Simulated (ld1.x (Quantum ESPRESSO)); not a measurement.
# Scattering properties, RRKJ potential for hydrogen (H)

* Element: hydrogen
* Generator: ld1.x (Quantum ESPRESSO) 7.5
* Type: norm-conserving RRKJ (Kleinman–Bylander form)
* Functional: BLYP
* Relativity: non-relativistic
* Frozen core: none
* Valence charge: 1
* Reference configuration: 1s0.5 (charge +0.5)
* Partial waves: 2p channel at 0.35 Ry: rc 0.85 bohr; 1s (bound): rc 0.90 bohr
* Local potential: the s channel
* Core correction: none
* rho0: 0.02

The phase is arctan(r·u′/u) with u = r·R(r), unwrapped; energies in Ry, scanned from -3 to 5 Ry. A pole is an energy at which the radial function vanishes at the test radius. The pseudo phase is shifted by a multiple of π to meet the all-electron one at the reference energy, and phase errors are pseudo minus all-electron; the curves can meet again beyond the range given. Levels narrower than the energy grid can be missing from the lists of poles.

| channel | radius (bohr) | reference energy (Ry) | poles, all-electron | poles, pseudo | unbroken range about the reference energy with phases within 0.05 rad | phase error 1 Ry above the reference energy (rad) |
| --- | --- | --- | --- | --- | --- | --- |
| s | 0.99 | -0.94 | 4.77 | 4.84 | the whole range | +0.001 |
| p | 0.99 | 0.35 | none | none | the whole range | -0.000 |

Phases in the p channel:

| E (Ry) | all-electron | pseudo |
| --- | --- | --- |
| -3.00 | 1.128 | 1.128 |
| -2.76 | 1.119 | 1.119 |
| -2.52 | 1.110 | 1.110 |
| -2.28 | 1.100 | 1.100 |
| -2.04 | 1.090 | 1.090 |
| -1.80 | 1.079 | 1.079 |
| -1.56 | 1.067 | 1.067 |
| -1.32 | 1.055 | 1.055 |
| -1.08 | 1.042 | 1.042 |
| -0.84 | 1.028 | 1.028 |
| -0.60 | 1.013 | 1.013 |
| -0.36 | 0.997 | 0.997 |
| -0.12 | 0.980 | 0.980 |
| 0.12 | 0.962 | 0.962 |
| 0.36 | 0.943 | 0.943 |
| 0.60 | 0.921 | 0.921 |
| 0.84 | 0.899 | 0.899 |
| 1.08 | 0.874 | 0.874 |
| 1.32 | 0.847 | 0.847 |
| 1.56 | 0.819 | 0.818 |
| 1.80 | 0.787 | 0.787 |
| 2.04 | 0.752 | 0.752 |
| 2.28 | 0.715 | 0.714 |
| 2.52 | 0.674 | 0.673 |
| 2.76 | 0.629 | 0.627 |
| 3.00 | 0.579 | 0.577 |
| 3.24 | 0.525 | 0.523 |
| 3.48 | 0.466 | 0.463 |
| 3.72 | 0.401 | 0.397 |
| 3.96 | 0.331 | 0.326 |
| 4.20 | 0.255 | 0.249 |
| 4.44 | 0.174 | 0.166 |
| 4.68 | 0.088 | 0.078 |
| 4.92 | -0.002 | -0.013 |

Run time: the calculation behind this took 0.29 s of wall time on one thread (processor not recorded).
